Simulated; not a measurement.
Results of a calculation; reference values are marked as such.
The einsteinium ion Es+, configuration [Rn] 5f11 7s1 (the NIST ground configuration). Level of theory: Dirac Kohn-Sham, LDA (Slater exchange, VWN5 correlation), spin-unpolarised, spherical densities, point nucleus; open shells fill j = l - 1/2 first (a radial shooting solver on a logarithmic mesh with Libxc functionals).

Normalised radial functions P(r) = r R(r) (large component), r in bohr:

| r | 5d5/2 | 6p3/2 |
|---|---|---|
| 0.001546 | 0.0001 | 0.0034 |
| 0.002129 | 0.0002 | 0.0060 |
| 0.002908 | 0.0005 | 0.0103 |
| 0.004005 | 0.0011 | 0.0176 |
| 0.005515 | 0.0027 | 0.0296 |
| 0.007534 | 0.0063 | 0.0476 |
| 0.01038 | 0.0146 | 0.0743 |
| 0.01429 | 0.0327 | 0.1088 |
| 0.01952 | 0.0685 | 0.1442 |
| 0.02688 | 0.1372 | 0.1657 |
| 0.03702 | 0.2510 | 0.1435 |
| 0.05058 | 0.3990 | 0.0522 |
| 0.06965 | 0.5280 | -0.1024 |
| 0.09592 | 0.4931 | -0.2212 |
| 0.131 | 0.1582 | -0.1536 |
| 0.1805 | -0.4205 | 0.1241 |
| 0.2485 | -0.7629 | 0.3153 |
| 0.3395 | -0.3632 | 0.0854 |
| 0.4675 | 0.6271 | -0.3698 |
| 0.6439 | 1.3034 | -0.3763 |
| 0.8867 | 1.1340 | 0.2194 |
| 1.211 | 0.5746 | 0.7831 |
| 1.668 | 0.1682 | 0.8642 |
| 2.297 | 0.0268 | 0.5611 |
| 3.138 | 0.0021 | 0.2366 |
| 4.322 | 0.0001 | 0.0583 |
| 5.952 | 0.0000 | 0.0073 |
| 8.131 | 0.0000 | 0.0004 |
| 11.2 | 0.0000 | 0.0000 |

5d5/2: eigenvalue -131.99 eV, 2 radial nodes at r = 0.144, 0.385 bohr, <r> = 0.771 bohr, 90 % of the charge inside 1.12 bohr. 6p3/2: eigenvalue -28.432 eV, 4 radial nodes at r = 0.0568, 0.159, 0.360, 0.803 bohr, <r> = 1.71 bohr, 90 % of the charge inside 2.50 bohr.

The calculation behind this took 0.22 s of wall time on one thread (processor not recorded).
